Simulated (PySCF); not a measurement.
A GIAO shielding run with PySCF 2.14.0 with density-fitted response routines (density fitting, scalar relativity only through the core potential, gas phase) on [W(NCO)(CO)5]- (O=C=[N][W-](<-[C-]#[O+])(<-[C-]#[O+])(<-[C-]#[O+])(<-[C-]#[O+])<-[C-]#[O+], [C6NO6W]-):

```
$ OMP_NUM_THREADS=1 python probes_run.py task.json out

{"job": {"kind": "nmr", "xc": "B3LYP", "basis": {"default": "pcSseg-1", "W": "def2-TZVP"}, "pop": false}, "charge": -1, "multiplicity": 1}
W      0.002747     0.002218    -0.304250
N      0.004510     0.000728     1.869829
C     -0.012492    -0.015778     3.057417
O     -0.027229    -0.030659     4.254987
C     -0.001507    -0.002208    -2.296327
O     -0.004574    -0.008625    -3.460714
C      2.062507    -0.019521    -0.350063
O      3.209498    -0.034362    -0.443279
C     -2.057255     0.021967    -0.338881
O     -3.205044     0.034349    -0.422005
C      0.021120     2.061614    -0.340359
O      0.030700     3.209667    -0.419093
C     -0.015954    -2.057879    -0.339089
O     -0.026438    -3.205330    -0.424953
```

Hardware: 1 thread of an Intel Xeon Platinum 8259CL, shared host.

Q: How large is the calculation?

A: 106 electrons, 261 basis functions and 1367 auxiliary functions.

Q: How long does it take, and how much memory does it need?

A: 99 s of wall time, with 15 SCF cycles and 5 response iterations; peak memory 1.4 GiB. Times on a shared host scatter by some tens of per cent.

Q: And these other runs on the same molecule and hardware: GIAO shielding at PBE0/pcSseg-1 (def2-TZVP on W)?

A: PBE0/pcSseg-1 (def2-TZVP on W): 261 functions, 2.8 min.
